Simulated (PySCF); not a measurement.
PySCF job for Ga(Cl)2(OH)(NH3) (Cl2GaH4NO), SMILES N.[OH][Ga]([Cl])[Cl] (of its parts, which are bonded in the computed structure), neutral, multiplicity 1, TDDFT-M06-2X/def2-SVPD. Coordinates come from a B3LYP-D3(BJ)/def2-SVP optimisation. The structure was generated by enumeration; whether it is a known compound was not checked. One conformer was computed; it need not be the lowest.

```python
import numpy as np
from pyscf import gto, scf, dft, tdscf

mol = gto.M(
    atom='''
    Ga   -0.17696824   -0.16654622   -0.00000000
    Cl    0.04973769    0.97614607    1.84799897
    Cl    0.04973771    0.97614607   -1.84799897
    O    -1.27670483   -1.59626485   -0.00000001
    H    -2.21923779   -1.39061595   -0.00000001
    N     1.53957570   -1.32388681    0.00000002
    H     1.23865953   -2.30254262    0.00000002
    H     2.10606035   -1.14777426   -0.83279168
    H     2.10606034   -1.14777425    0.83279172
    ''',
    basis='def2-SVPD',
    charge=0,
    spin=0,
    symmetry=True,
    max_memory=1600,
    verbose=4,
)
mf = dft.RKS(mol, xc='m06-2x').density_fit(auxbasis='def2-universal-jkfit')
mf.grids.level = 4
mf.conv_tol = 1e-9
mf.max_cycle = 100
mf.kernel()
mf.grids = dft.Grids(mol).set(level=2).build(with_non0tab=True)  # coarser grid for the response kernel
td = tdscf.TDDFT(mf)
td.singlet = True
td.nstates = 10
td.conv_tol = 1e-4
td.positive_eig_threshold = 1e-6
td.kernel(x0=td.get_init_guess(mf, 15))
td.analyze()
tt = tdscf.TDA(mf)
tt.singlet = False
tt.nstates = 4
tt.conv_tol = 1e-4
tt.positive_eig_threshold = 1e-6
tt.kernel(x0=tt.get_init_guess(mf, 9))
tt.analyze(verbose=3)
```

It prints:

```
PySCF version 2.14.0

[INPUT] verbose = 4
[INPUT] num. atoms = 9
[INPUT] num. electrons = 84
[INPUT] charge = 0
[INPUT] spin (= nelec alpha-beta = 2S) = 0
[INPUT] symmetry True subgroup None
[INPUT] Mole.unit = angstrom
[INPUT] Symbol           X                Y                Z      unit          X                Y                Z       unit  Magmom
[INPUT]  1 Ga    -0.176968240000  -0.166546220000   0.000000000000 AA   -0.334421506346  -0.314726742882   0.000000000000 Bohr   0.0
[INPUT]  2 Cl     0.049737690000   0.976146070000   1.847998970000 AA    0.093990612169   1.844648729871   3.492211931778 Bohr   0.0
[INPUT]  3 Cl     0.049737710000   0.976146070000  -1.847998970000 AA    0.093990649963   1.844648729871  -3.492211931778 Bohr   0.0
[INPUT]  4 O     -1.276704830000  -1.596264850000  -0.000000010000 AA   -2.412622470609  -3.016503388770  -0.000000018897 Bohr   0.0
[INPUT]  5 H     -2.219237790000  -1.390615950000  -0.000000010000 AA   -4.193751628385  -2.627883289952  -0.000000018897 Bohr   0.0
[INPUT]  6 N      1.539575700000  -1.323886810000   0.000000020000 AA    2.909376421036  -2.501783490824   0.000000037795 Bohr   0.0
[INPUT]  7 H      1.238659530000  -2.302542620000   0.000000020000 AA    2.340727273282  -4.351174941938   0.000000037795 Bohr   0.0
[INPUT]  8 H      2.106060350000  -1.147774260000  -0.832791680000 AA    3.979877263306  -2.168979004225  -1.573748194016 Bohr   0.0
[INPUT]  9 H      2.106060340000  -1.147774250000   0.832791720000 AA    3.979877244408  -2.168978985328   1.573748269605 Bohr   0.0

nuclear repulsion = 582.435164539275
point group symmetry = Cs
symmetry origin: [1.12483707e-09 2.24967346e-10 2.47464135e-09]
symmetry axis x: [ 1.00000000e+00 -8.31489320e-10  2.62666016e-09]
symmetry axis y: [8.31489312e-10 1.00000000e+00 3.05300204e-09]
symmetry axis z: [-2.62666016e-09 -3.05300219e-09  1.00000000e+00]
num. orbitals of irrep A' = 103
num. orbitals of irrep A" = 64
number of shells = 69
number of NR pGTOs = 273
number of NR cGTOs = 167
basis = def2-SVPD
ecp = {}


[settings echo left out]
init E= -2976.70915503755
HOMO (A') = -0.385247091707622  LUMO (A') = -0.0611800351370912  gap/eV = 8.81831
cycle= 1 E= -2977.0212364259  delta_E= -0.312  |g|= 0.753  |ddm|= 4.12
HOMO (A") = -0.241751668891197  LUMO (A') = -0.0261562074127752  gap/eV = 5.86665
cycle= 2 E= -2976.95214296932  delta_E= 0.0691  |g|= 1.01  |ddm|= 2.48
HOMO (A") = -0.349655331160776  LUMO (A') = -0.0217897178411963  gap/eV = 8.92168
cycle= 3 E= -2977.14486754332  delta_E= -0.193  |g|= 0.0905  |ddm|= 1.34
HOMO (A") = -0.364685414005947  LUMO (A') = -0.0181354489190579  gap/eV = 9.43010
cycle= 4 E= -2977.14654882519  delta_E= -0.00168  |g|= 0.0354  |ddm|= 0.165
HOMO (A") = -0.363475934293776  LUMO (A') = -0.017999145147237  gap/eV = 9.40090
cycle= 5 E= -2977.14682084674  delta_E= -0.000272  |g|= 0.00865  |ddm|= 0.0558
HOMO (A") = -0.362630549176518  LUMO (A') = -0.0177727246703983  gap/eV = 9.38406
cycle= 6 E= -2977.14683210207  delta_E= -1.13e-05  |g|= 0.00214  |ddm|= 0.0137
HOMO (A") = -0.362709567529426  LUMO (A') = -0.0177926748746002  gap/eV = 9.38567
cycle= 7 E= -2977.14683272185  delta_E= -6.2e-07  |g|= 0.000442  |ddm|= 0.0034
HOMO (A") = -0.362715549086202  LUMO (A') = -0.0178034909031086  gap/eV = 9.38554
cycle= 8 E= -2977.14683278292  delta_E= -6.11e-08  |g|= 0.000106  |ddm|= 0.000961
HOMO (A") = -0.362703793200724  LUMO (A') = -0.0177992394147202  gap/eV = 9.38533
cycle= 9 E= -2977.1468327867  delta_E= -3.78e-09  |g|= 3.2e-05  |ddm|= 0.000308
HOMO (A") = -0.362708187800241  LUMO (A') = -0.0177986886692945  gap/eV = 9.38547
cycle= 10 E= -2977.14683278701  delta_E= -3.09e-10  |g|= 1.13e-05  |ddm|= 6.96e-05
HOMO (A") = -0.362707778148614  LUMO (A') = -0.0177992878924522  gap/eV = 9.38544
Extra cycle  E= -2977.146832787  delta_E= 1.5e-11  |g|= 1.17e-05  |ddm|= 2.34e-05
converged SCF energy = -2977.146832787
tot grids = 80472
Overwritten attributes  positive_eig_threshold  of <class 'pyscf.tdscf.rks.TDDFT'>


******** <class 'pyscf.tdscf.rks.TDDFT'> for <class 'pyscf.df.df_jk.DFSymAdaptedRKS'> ********
nstates = 10 singlet
deg_eia_thresh = 1.000e-03
wfnsym = None
conv_tol = 0.0001
eigh lindep = 1e-12
eigh level_shift = 0
eigh max_cycle = 100


Excitation energies (eV)
[6.8441646  7.17020432 7.28282793 7.29328028 7.42704295 7.87388455
 8.15933611 8.20192835 8.21947802 8.29591835]

** Singlet excitation energies and oscillator strengths **
Excited State   1:  ???      6.84416 eV    181.15 nm  f=0.0021
      38 -> 43        0.19735
      38 -> 44       -0.15520
      41 -> 43        0.14745
      42 -> 43        0.52064
      42 -> 44       -0.26113
      42 -> 48       -0.11203
Excited State   2:   A"      7.17020 eV    172.92 nm  f=0.0913
      38 -> 43       -0.10199
      38 -> 44        0.10217
      41 -> 43       -0.55189
      41 -> 44        0.20707
      41 -> 45       -0.10032
      41 -> 48        0.10260
      42 -> 43        0.24030
Excited State   3:  ???      7.28283 eV    170.24 nm  f=0.0545
      38 -> 43        0.49969
      38 -> 44       -0.28844
      38 -> 48       -0.13341
      41 -> 43       -0.20364
      42 -> 43       -0.20037
Excited State   4:  ???      7.29328 eV    170.00 nm  f=0.1210
      40 -> 43        0.61554
      40 -> 44       -0.23290
      40 -> 47        0.10684
      40 -> 48       -0.10833
Excited State   5:  ???      7.42704 eV    166.94 nm  f=0.1042
      39 -> 43       -0.60390
      39 -> 44        0.23634
      39 -> 45       -0.13714
      39 -> 47       -0.12419
      39 -> 48        0.10943
Excited State   6:  ???      7.87388 eV    157.46 nm  f=0.0019
      38 -> 43        0.13527
      41 -> 44        0.10864
      42 -> 43        0.30188
      42 -> 44        0.53945
      42 -> 47       -0.12326
      42 -> 48        0.14684
Excited State   7:  ???      8.15934 eV    151.95 nm  f=0.0004
      36 -> 43       -0.10232
      36 -> 44        0.10443
      38 -> 43        0.25983
      38 -> 44        0.34548
      41 -> 43        0.22842
      41 -> 44        0.37007
      42 -> 44       -0.17441
      42 -> 47        0.10838
Excited State   8:  ???      8.20193 eV    151.16 nm  f=0.0334
      37 -> 43        0.43774
      37 -> 44       -0.20189
      40 -> 43        0.19499
      40 -> 44        0.34630
      40 -> 45       -0.17914
      40 -> 47       -0.14701
Excited State   9:  ???      8.21948 eV    150.84 nm  f=0.0377
      37 -> 43       -0.36719
      37 -> 44        0.15605
      39 -> 44       -0.16084
      40 -> 43        0.19757
      40 -> 44        0.43619
      40 -> 48        0.11614
      42 -> 46       -0.16361
Excited State  10:  ???      8.29592 eV    149.45 nm  f=0.0017
      38 -> 43        0.27137
      38 -> 44        0.38149
      38 -> 45       -0.13198
      38 -> 47       -0.10676
      38 -> 48        0.11818
      41 -> 43       -0.18332
      41 -> 44       -0.37411
      41 -> 47        0.12970

** Transition electric dipole moments (AU) **
state          X           Y           Z        Dip. S.      Osc.
  1         0.0000     -0.0000      0.1113      0.0124      0.0021
  2        -0.0000      0.0000     -0.7210      0.5199      0.0913
  3         0.0000     -0.0000      0.5525      0.3052      0.0545
  4         0.6652      0.4847     -0.0000      0.6774      0.1210
  5        -0.4486      0.6094     -0.0000      0.5725      0.1042
  6         0.0000      0.0000      0.1002      0.0100      0.0019
  7        -0.0000      0.0000     -0.0463      0.0021      0.0004
  8        -0.1798      0.3661     -0.0000      0.1663      0.0334
  9         0.0642     -0.4279      0.0000      0.1872      0.0377
 10         0.0000     -0.0000      0.0924      0.0085      0.0017

** Transition velocity dipole moments (imaginary part, AU) **
state          X           Y           Z        Dip. S.      Osc.
  1        -0.0000     -0.0000      0.0313      0.0010      0.0026
  2        -0.0000     -0.0000     -0.2007      0.0403      0.1020
  3        -0.0000      0.0000      0.1589      0.0253      0.0629
  4         0.1866      0.1386      0.0000      0.0540      0.1344
  5        -0.1283      0.1755      0.0000      0.0473      0.1154
  6        -0.0000      0.0000      0.0335      0.0011      0.0026
  7        -0.0000     -0.0000     -0.0163      0.0003      0.0006
  8        -0.0594      0.1171      0.0000      0.0173      0.0382
  9         0.0173     -0.1427     -0.0000      0.0207      0.0456
 10         0.0000      0.0000      0.0296      0.0009      0.0019

** Transition magnetic dipole moments (imaginary part, AU) **
state          X           Y           Z
  1         0.5989     -0.4941     -0.0000
  2         0.4475      0.8100     -0.0000
  3         0.1108      0.2701      0.0000
  4        -0.0000     -0.0000      0.6412
  5         0.0000      0.0000     -0.2396
  6         0.3389     -0.1954      0.0000
  7         0.0289      0.2166     -0.0000
  8         0.0000     -0.0000      0.2768
  9        -0.0000      0.0000     -0.5628
 10         0.3460      0.3471      0.0000
Overwritten attributes  positive_eig_threshold  of <class 'pyscf.tdscf.rks.TDA'>


******** <class 'pyscf.tdscf.rks.TDA'> for <class 'pyscf.df.df_jk.DFSymAdaptedRKS'> ********
nstates = 4 triplet
deg_eia_thresh = 1.000e-03
wfnsym = None
conv_tol = 0.0001
eigh lindep = 1e-12
eigh level_shift = 0
eigh max_cycle = 100


Excitation energies (eV)
[6.56391141 6.8248543  6.8963311  7.03964797]

** Triplet excitation energies and oscillator strengths **
Excited State   1:   A"      6.56391 eV    188.89 nm  f=0.0000
Excited State   2:   A"      6.82485 eV    181.67 nm  f=0.0000
Excited State   3:   A'      6.89633 eV    179.78 nm  f=0.0000
Excited State   4:   A"      7.03965 eV    176.12 nm  f=0.0000
```

Self-consistency was reached.

Cost: roughly 21 core-minutes.
